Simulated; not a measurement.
Results of a calculation; reference values are marked as such.
All-electron atom: Fr in [Rn] 6f1 (not the ground configuration).

Level of theory: scalar-relativistic Kohn-Sham, PBE, spin-polarised, spherical densities, finite nucleus; open shells are filled with parallel spins first (spin-orbit coupling, left out, can overturn this in heavy ions); Fermi nuclear charge, rms radius 5.6951 fm (a radial shooting solver on a logarithmic mesh with Libxc functionals).

Energy parts (eV):
total: -659829.24
kinetic: 758984.69
electron-nucleus: -1656481.65
Hartree: 249304.79
exchange-correlation: -11637.07

Orbitals (lengths in bohr, moments of r in powers of bohr; <r^-3> diverges for s and p1/2; r(max) is where P^2 peaks; r(90%) holds 90 % of the orbital's charge):
| orbital | occ. | eigenvalue (eV) | <r^-3> | <1/r> | r(90%) | r(max) |
|---|---|---|---|---|---|---|
| 1s down | 1 | -101312.9 | - | 111.3 | 0.0273 | 0.008955 |
| 1s up | 1 | -101312.9 | - | 111.3 | 0.0273 | 0.008955 |
| 2s down | 1 | -18539.48 | - | 26.21 | 0.0970 | 0.05254 |
| 2s up | 1 | -18539.48 | - | 26.21 | 0.0970 | 0.05254 |
| 2p down | 3 | -15680.10 | 37590 | 22.50 | 0.0934 | 0.04426 |
| 2p up | 3 | -15680.10 | 37590 | 22.50 | 0.0934 | 0.04426 |
| 3s down | 1 | -4576.449 | - | 9.697 | 0.236 | 0.1483 |
| 3s up | 1 | -4576.449 | - | 9.697 | 0.236 | 0.1483 |
| 3p down | 3 | -3770.109 | 8921 | 8.639 | 0.245 | 0.1497 |
| 3p up | 3 | -3770.109 | 8921 | 8.639 | 0.245 | 0.1497 |
| 3d down | 5 | -3007.968 | 1039 | 8.065 | 0.230 | 0.1221 |
| 3d up | 5 | -3007.968 | 1039 | 8.065 | 0.230 | 0.1221 |
| 4s down | 1 | -1110.242 | - | 4.207 | 0.501 | 0.3317 |
| 4s up | 1 | -1110.242 | - | 4.207 | 0.501 | 0.3317 |
| 4p down | 3 | -846.1821 | 2270 | 3.747 | 0.542 | 0.3519 |
| 4p up | 3 | -846.1820 | 2270 | 3.747 | 0.542 | 0.3519 |
| 4d down | 5 | -559.4790 | 237.7 | 3.380 | 0.580 | 0.3561 |
| 4d up | 5 | -559.4789 | 237.7 | 3.380 | 0.580 | 0.3561 |
| 4f down | 7 | -248.2701 | 51.09 | 3.019 | 0.622 | 0.3143 |
| 4f up | 7 | -248.2701 | 51.09 | 3.019 | 0.622 | 0.3143 |
| 5s down | 1 | -225.5908 | - | 1.840 | 1.06 | 0.7041 |
| 5s up | 1 | -225.5908 | - | 1.840 | 1.06 | 0.7041 |
| 5p up | 3 | -147.6164 | 484.7 | 1.588 | 1.21 | 0.7826 |
| 5p down | 3 | -147.6163 | 484.7 | 1.588 | 1.21 | 0.7826 |
| 5d up | 5 | -61.6802 | 38.28 | 1.272 | 1.52 | 0.9070 |
| 5d down | 5 | -61.6801 | 38.28 | 1.272 | 1.52 | 0.9070 |
| 6s up | 1 | -32.4429 | - | 0.7376 | 2.53 | 1.580 |
| 6s down | 1 | -32.4426 | - | 0.7376 | 2.53 | 1.580 |
| 6p up | 3 | -16.1647 | 61.27 | 0.5704 | 3.27 | 1.935 |
| 6p down | 3 | -16.1620 | 61.30 | 0.5705 | 3.27 | 1.935 |
| 6f up | 1 | -0.4048 | 0.001855 | 0.04664 | 38.2 | 31.32 |

The highest occupied level is 6f up at -0.405 eV. Summed over all electrons, <r^2> = 937.1 bohr^2, which gives a Langevin (diamagnetic) susceptibility term of -742 x 10^-6 cm^3/mol. Spin moment in Bohr magnetons: 1. The electron density at the nucleus is 4.459e+06 e/bohr^3 (large components only). The density falls to 0.001 e/bohr^3 at r = 4.21 bohr. The spin density at the nucleus is -0.03931 e/bohr^3 (1s 0.00091, 2s -0.00039, 3s -0.00085, 4s 0.00023, 5s -0.00375, 6s -0.03547).

Time and hardware: the calculation behind this took 0.59 s (wall time) on one thread (processor not recorded).
